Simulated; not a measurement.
Harmonic frequencies (cm⁻¹) at PBE0-D4/def2-TZVP from the program: 125, 210, 290, 479, 591, 623, 764, 901, 932, 938, 1074, 1128, 1340, 1359, 2241, 2252, 2263, 3045.

Question: Which molecule is it?
A. `FC[SiH2]F`
B. `FC(F)[SiH3]`
C. `C[SiH](F)F`
D. `[CH]1=[CH][GeH2]1`

Answer: B.

Wall times of runs on species here: PBE0-D4/def2-TZVP vibrational analysis (4 runs), 72 s to 2.1 min each. They ran on 2 threads of various AMD EPYC, Arm Neoverse and Intel Xeon processors. Shared hosts; development build.
